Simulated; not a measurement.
Am I, configuration [Rn] 5f7 7s2.

Calculated with a radial shooting solver on a logarithmic mesh with Libxc functionals: scalar-relativistic Kohn-Sham, AM05, spin-unpolarised, spherical densities, finite nucleus; Fermi nuclear charge, rms radius 5.9048 fm.

Energy parts (eV):
total: -825919.94
kinetic: 983141.61
electron-nucleus: -2102130.67
Hartree: 306300.43
exchange-correlation: -13231.31

Orbitals (lengths in bohr, moments of r in powers of bohr; <r^-3> diverges for s and p1/2; r(max) is where P^2 peaks):
orbital	occ.	eigenvalue (eV)	<r^2>	<1/r>	<r^-3>	r(max)
1s	2	-125313.9	0.0002392	129.9	-	0.007669
2s	2	-23725.69	0.003557	30.65	-	0.04598
2p	6	-19503.88	0.003233	25.16	54450	0.03963
3s	2	-6051.613	0.02279	11.27	-	0.1304
3p	6	-4888.216	0.02473	9.734	13370	0.1339
3d	10	-3923.942	0.02064	8.999	1444	0.1096
4s	2	-1569.032	0.1044	4.931	-	0.2898
4p	6	-1189.226	0.1229	4.303	3578	0.3112
4d	10	-823.0193	0.1335	3.887	354.4	0.3139
4f	14	-440.9066	0.1300	3.548	80.34	0.2706
5s	2	-352.3498	0.4381	2.252	-	0.5965
5p	6	-232.6231	0.5601	1.934	882.8	0.6644
5d	10	-111.0941	0.7718	1.611	71.99	0.7469
5f	7	-2.5636	2.407	1.009	7.183	0.9573
6s	2	-50.7742	2.148	0.9534	-	1.264
6p	6	-22.9055	3.436	0.7411	133.4	1.527
7s	2	-3.8299	18.85	0.3064	-	3.430

The highest occupied level is 5f at -2.564 eV. Summed over all electrons, <r^2> = 95.94 bohr^2, which gives a Langevin (diamagnetic) susceptibility term of -76 x 10^-6 cm^3/mol. For comparison, the ionisation energy in NIST's Atomic Spectra Database is 5.974 eV (measured). In exact Kohn-Sham theory the highest level is minus the ionisation energy, but local and semilocal functionals leave it too shallow, through self-interaction and a potential that decays too fast; potentials with the right tail come closer.

Beside tabulated values, note that spin-unpolarised runs miss the spin-polarisation part of the exchange energy of open shells, and scalar-relativistic runs lack spin-orbit coupling.

The calculation behind this took 0.19 s on one thread of Arm Neoverse V2. The host was shared, so the time is rough.
